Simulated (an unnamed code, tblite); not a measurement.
Species of one formula, C$_{4}$H$_{14}$B$_{2}$ (singlet), each relaxed with B3LYP-D4/def2-SVP in the unnamed code.

The xTB rows come from tblite. Correlated methods freeze 6 core orbitals.

Other spin states weren't relaxed.

A: (Me2B-mu-H)2 (C4H14B2)

B: diborane 1,2-di Et (C4H14B2)

C: diborane 1,1-di Et (C4H14B2)

Problem. Estimate their order by electronic energy at PBE-QIDH/def2-TZVP, counted from the lowest.

Solution. A (0.00) < C (0.90) < B (0.93), in eV.

Problem. Do the other levels pick the same lowest one?

Solution. Not GFN2-xTB. Energies above each level's lowest (eV):

```csv
level,A,B,C
GFN1-xTB,0.00,1.60,1.58
GFN2-xTB,0.26,0.02,0.00
HF/STO-3G,0.00,0.72,0.72
HF/def2-SVP,0.00,0.83,0.83
HF/def2-TZVP,0.00,0.80,0.81
PBE-D4/def2-SVP,0.00,0.97,0.91
PBE-D4/def2-TZVP,0.00,0.95,0.91
revPBE-D4/def2-TZVP,0.00,0.94,0.89
r2SCAN-D4/def2-TZVP,0.00,1.00,0.95
PBE0-D4/def2-SVP,0.00,0.96,0.91
PBE0-D4/def2-TZVP,0.00,0.95,0.91
BHLYP-D4/def2-TZVP,0.00,0.92,0.88
PBE-QIDH/def2-TZVP,0.00,0.93,0.90
MP2/def2-SVP,0.00,0.92,0.88
MP2/def2-TZVP,0.00,0.94,0.89
CCSD/def2-SVP,0.00,0.86,0.84
CCSD(T)/def2-SVP,0.00,0.87,0.84
```
Point groups (tolerance 0.1 Å): A D2h, B not assigned, C not assigned.
